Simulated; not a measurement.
Isoelectronic series with 36 electrons, all held in the configuration [Kr], which need not be the ground one along the series. Method: non-relativistic Kohn-Sham, PBE, spin-polarised, spherical densities, point nucleus; computed with a radial shooting solver on a logarithmic mesh with Libxc functionals. Total energies (hartree) and screening constants sigma, defined by e = -(Z - sigma)^2 / (2 n^2) hartree (* marks an orbital that is empty in some or all of the ions):

ion    E (hartree)     5s*     4d*      4p      4s      3d      3p
At49+  -19552.3341  29.184  29.919  27.959  26.875  26.079  23.706
Ra52+  -21088.4030  29.135  29.871  27.914  26.829  26.043  23.682
Pa55+  -22682.9887  29.090  29.827  27.873  26.787  26.011  23.660
Pu58+  -24336.0891  29.049  29.787  27.835  26.748  25.981  23.639
Bk61+  -26047.7026  29.011  29.750  27.800  26.713  25.954  23.620
Fm64+  -27817.8279  28.976  29.716  27.768  26.680  25.929  23.602
Lr67+  -29646.4638  28.944  29.685  27.738  26.650  25.905  23.586
Sg70+  -31533.6091  28.913  29.656  27.711  26.621  25.883  23.570
Mt73+  -33479.2631  28.885  29.629  27.685  26.595  25.863  23.556
Cn76+  -35483.4249  28.859  29.603  27.661  26.571  25.844  23.542
Mc79+  -37546.0938  28.835  29.579  27.639  26.547  25.826  23.529
Og82+  -39667.2692  28.812  29.557  27.618  26.526  25.809  23.517

Run times: 12 timed runs behind this took 0.19 to 0.21 s of wall time each (median 0.19 s), on one thread (processor not recorded).
